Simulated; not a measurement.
Compare A (`FCO[SiH2]BCl`) with its isomer B (`OCB(F)[SiH2]Cl`).

Computed with an electronic-structure code on PBE0-D4/def2-TZVP structures; ΔE is electronic, products minus reactants. CBS: MP2 limit from def2 TZ/QZ plus the TZ coupled-cluster correction, frozen cores. DFT in def2-TZVPP. B3LYP here is the variant with VWN-RPA as its local correlation; programs differ in this. Each species was taken in one conformer, which may not be the lowest.

Problem. Which is lower in electronic energy at CCSD(T)/CBS, and by how much? (An estimate is asked.)

Solution. The program gave: B, by 101.3 kJ/mol.

Problem. Give E(B) − E(A) in kJ/mol with r2SCAN-D4, B3LYP, CCSD/def2-TZVPP, PBE0-D4, ωB97M-V, B2PLYP, MP2/def2-TZVPP. (Estimate.)

Solution. Computed: r2SCAN-D4 -100.8, B3LYP -96.6, CCSD/def2-TZVPP -96.3, PBE0-D4 -106.2, ωB97M-V -102.9, B2PLYP -96.7, MP2/def2-TZVPP -100.6. None reverses the order clearly.

Largest T1 diagnostic: 0.013.

In def2-TZVPP, CCSD(T) changes the Hartree–Fock value by −12.7 kJ/mol (the triples alone add −0.3 kJ/mol) and MP2 changes it by −16.7 kJ/mol.

Wall times of runs on species here (11 atoms): PBE0-D4/def2-TZVPP single point (2 runs), 3.8 to 4.4 s each; CCSD(T)/def2-TZVPP single point (2 runs), 3.1 to 5.4 min each. They ran on 4 threads of Arm Neoverse V1 or Intel Xeon Platinum 8259CL. The hosts were shared with other jobs. The program was a development build.
